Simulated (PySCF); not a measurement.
Computed with PBE-D3(BJ)/def2-TZVP // B3LYP-D3(BJ)/def2-SVP run with PySCF. All species are isolated molecules in the gas phase. Excitations are Tamm–Dancoff values on a coarser integration grid. The basis has no diffuse functions, so Rydberg states are missing or too high.

Reference species (SMILES): `Cc1ccc2cccnc2c1` (neutral, multiplicity 1).

```json
{
 "S1 excitation (TDA)": "3.60 eV",
 "LUMO": "-2.33 eV"
}
```

Changed species: `c1cc2ccc(C)nc2cc1`.

**Question.** What does the change do to the S1 excitation (TDA) and LUMO?

**Answer.** the S1 excitation (TDA) rises by 0.02 eV, to 3.62 eV; the LUMO increases by 0.04 eV, to -2.29 eV.
